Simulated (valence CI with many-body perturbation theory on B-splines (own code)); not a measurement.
The numbers below are computed, except where a source is named.
## Mt XCV: input, log and results

Level of theory: relativistic CI+MBPT: five valence electrons over a frozen Dirac-Fock core [Ne], a basis of 6 s, 6 p, 5 d, 3 f, 1 g functions for each j, with the one-electron correlation potential Σ1 (screened to all orders), the two-electron term Σ2, the three-electron term Σ3, Breit, model QED; selected single and double excitations, second order for the rest, scaled by the run's own slope (own B-spline code, finite nucleus).

Command, and the settings that its task file holds:

```sh
python run_cv.py task.json out
```

```
atom Mt  Z=109  mass_number=277  rms_radius_fm=6.0196
core [Ne]
valence 3s2 3p3
avg = 1
basis = S
breit = 1
cap = 10000
capref = 1200
cscale = 1
de = 0.0
dress = 0
eps = 2e-08
extrap = 1
h = 0.27
hh = 1
l2 = 3
lcore = 1
maxit = 60
n2 = 5
natural = 1
nlev = 21
nno = [3, 3, 3, 2, 1]
nroot = 26
nsp = [3, 3, 2, 1, 0]
pt2 = 1
qed = 1
rpa = 1
s1 = 1
s2 = 1
s3 = 1
screen = 1
tol = 2e-05
whole = 1
```

It took 11 s on 1 thread of Arm Neoverse V2, with other jobs on the host.

Log. The first blocks belong to the next ion, which gives the ionisation energy. Fields: 2J, parity (1 odd), roots, reference size, generating configurations, candidates as configurations/state functions, variational space P, stored matrix elements, Davidson steps; e2 is the range of second-order energies in hartree. The first line gives the box (bohr), its intervals, the orbitals and the steps of their self-consistent field. Window is the range of levels sought, series limit the energy at which the first omitted orbital would enter, core excitation an estimate of the first excitation out of the core, left out the lowest levels not solved, and shifts from estimates the range by which levels moved from their first estimate, all in cm⁻¹.

```
rmax 0.9 intervals 52 orbitals 36 references ['3s2 3p3', '3s2 3p2 3d', '3s 3p4', '3s2 3p 3d2', '3s 3p3 3d'] scf 3 t 0.6
2J=0 par=0 roots 2 ref 27 generators 6 cand 2707/4109 P 719/1000 nnz 0 it 0
2J=0 par=0 roots 2 ref 27 generators 7 cand 2461/4106 P 1375/2063 nnz 0 it 5
   second order: generators 8 cand 1805/3043 e2 -0.00001 -0.00000
reference levels 428, estimated 71, window 26476304 1/cm; series limit 80247685, core excitation 141174062
2J=3 par=1 roots 6 ref 42 generators 7 cand 5609/46557 P 939/3556 nnz 1.3e+06 it 4
2J=3 par=1 roots 6 ref 42 generators 10 cand 6203/52310 P 2035/10000 nnz 8.5e+06 it 5
   second order: generators 20 cand 6708/69093 e2 -0.00614 -0.00066
2J=3 par=0 roots 6 ref 69 generators 4 cand 3807/29349 P 924/3588 nnz 1.4e+06 it 5
2J=3 par=0 roots 6 ref 69 generators 11 cand 6753/64257 P 2006/9994 nnz 8.7e+06 it 6
   second order: generators 21 cand 6486/66054 e2 -0.00254 -0.00111
2J=5 par=0 roots 7 ref 71 generators 6 cand 5155/49120 P 887/3589 nnz 1.4e+06 it 5
2J=5 par=0 roots 7 ref 71 generators 12 cand 6825/76931 P 1938/9997 nnz 8.5e+06 it 9
   second order: generators 21 cand 7583/91199 e2 -0.00413 -0.00185
2J=5 par=1 roots 5 ref 36 generators 6 cand 5695/55206 P 827/3533 nnz 1.4e+06 it 5
2J=5 par=1 roots 5 ref 36 generators 8 cand 6062/61589 P 1840/9993 nnz 8.8e+06 it 8
   second order: generators 19 cand 7404/87774 e2 -0.00622 -0.00226
2J=1 par=1 roots 5 ref 28 generators 6 cand 5083/25850 P 1168/3531 nnz 1.2e+06 it 5
2J=1 par=1 roots 5 ref 28 generators 8 cand 5369/30987 P 2659/9994 nnz 7.5e+06 it 6
   second order: generators 19 cand 5385/32865 e2 -0.00172 -0.00032
2J=1 par=0 roots 4 ref 45 generators 4 cand 3897/18140 P 1187/3556 nnz 1.2e+06 it 5
2J=1 par=0 roots 4 ref 45 generators 9 cand 5603/31403 P 2599/9997 nnz 8.4e+06 it 5
   second order: generators 18 cand 5535/35024 e2 -0.00034 -0.00013
2J=7 par=0 roots 4 ref 51 generators 4 cand 4212/45372 P 784/3550 nnz 1.5e+06 it 5
2J=7 par=0 roots 4 ref 51 generators 8 cand 5894/70872 P 1660/10000 nnz 9.5e+06 it 5
   second order: generators 13 cand 6553/80383 e2 -0.00378 -0.00198
2J=7 par=1 roots 2 ref 25 generators 4 cand 4193/45406 P 809/3523 nnz 1.4e+06 it 4
2J=7 par=1 roots 2 ref 25 generators 6 cand 5075/54613 P 1587/9996 nnz 1.1e+07 it 5
   second order: generators 10 cand 6110/74169 e2 -0.00227 -0.00109
2J=9 par=0 roots 2 ref 31 generators 3 cand 2997/29759 P 867/3531 nnz 1.5e+06 it 4
2J=9 par=0 roots 2 ref 31 generators 4 cand 3636/43824 P 1774/10000 nnz 1e+07 it 5
   second order: generators 12 cand 5516/59241 e2 -0.00080 -0.00075
left out: unestimated 41190462, estimated 29306293, shifts from estimates -68 to 91
operators 0.4
```

The Davidson iterations converged. The settings are bad on purpose, so the numbers may not be properties of the ion.

The last digits are not significant, and no measured levels were compared; by estimate large intervals hold to a few tenths of a per cent, small ones and those within an open d or f shell to about a per cent. Among the levels kept, up to 780 cm⁻¹ of a level comes from second order outside the variational space, and about a tenth of that is noise between levels of different J, which matters for small intervals.

| Property | Result |
| --- | --- |
| Valence energy | -3263.103 hartree |
| Ionisation energy | 15139 eV (NIST: 15100 ± 400 eV (theoretical)) |
| Reference configurations for the orbitals | 3s2 3p3, 3s2 3p2 3d, 3s 3p4, 3s2 3p 3d2, 3s 3p3 3d |
| Radial orbitals | 36 |
| Box radius | 0.8872 bohr |
| Largest variational space | 10000 |
| Lowest levels | (3s^2 3p1/2^2 3p3/2) J=3/2 0.00, (3s^2 3p1/2^2 3d3/2) J=3/2 28.11, (3s^2 3p1/2^2 3d5/2) J=5/2 65.16, (3s^2 3p1/2 3p3/2^2) J=3/2 186.06, (3s^2 3p1/2 3p3/2^2) J=5/2 187.24, (3s^2 3p1/2 3p3/2^2) J=1/2 189.21, (3s 3p1/2^2 3p3/2^2) J=5/2 210.39, (3s^2 3p1/2 3p3/2 3d3/2) J=3/2 [a] 212.69, (3s^2 3p1/2 3p3/2 3d3/2) J=5/2 [a] 213.51, (3s^2 3p1/2 3p3/2 3d3/2) J=1/2 [a] 213.67, (3s^2 3p1/2 3p3/2 3d3/2) J=1/2 [b] 214.31, (3s^2 3p1/2 3p3/2 3d3/2) J=3/2 [b] 214.45, (3s^2 3p1/2 3p3/2 3d3/2) J=7/2 214.79, (3s^2 3p1/2 3p3/2 3d3/2) J=5/2 [b] 219.12 Ry |

Levels are named by their leading jj configuration (3d3/2^4 stands for four electrons in 3d with j = 3/2), which in mixed levels can hold well under half, so a name can repeat and another be missing. Letters in brackets count levels of one name in rising energy.
